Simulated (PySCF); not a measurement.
BiCl3, triplet, at a GFN2-xTB geometry (far from the ground state's regular pyramid: the bond from Bi to the first Cl is much stretched, and that Cl lies close to the last one) (a higher spin typed on purpose: for a closed-shell molecule this is an excited state) (core potentials on Bi).

Here is a job for PySCF.
```python
from pyscf import gto, scf, dft, solvent

mol = gto.Mole()
mol.atom = '''
    Bi   -0.28377454    0.26611075    0.37474445
    Cl   -0.33650461   -2.64231593    0.11546801
    Cl    0.67411378    2.37711574   -0.55558996
    Cl    1.04787831   -1.03404643   -1.38951269
'''
mol.basis = 'def2-svp'
mol.ecp = {'Bi': 'def2-svp'}
mol.spin = 2
mol.verbose = 4
mol.build()

mf = dft.UKS(mol)
mf.xc = 'pbe'
mf = mf.PCM()
mf.with_solvent.method = 'IEF-PCM'
mf.with_solvent.eps = 1.8819
mf.with_solvent.lebedev_order = 41
mf.kernel()
```

Question: Estimate the dipole moment that PBE/def2-SVP, IEF-PCM(n-hexane) in PySCF returns for this input.

Answer: 3.11 D

Question: What is the computed Mulliken (on the basis functions themselves) charges in atom order (PBE/def2-SVP, IEF-PCM(n-hexane))?

Answer: Bi1 0.66, Cl2 -0.20, Cl3 -0.32, Cl4 -0.14

Question: Predict the HOMO energy from PBE/def2-SVP, IEF-PCM(n-hexane).

Answer: -5.13 eV

Question: What total energy does PBE/def2-SVP, IEF-PCM(n-hexane) give?

Answer: -1594.2957 Eh

These values belong to the state on which the SCF converged, which isn't shown to be the lowest.
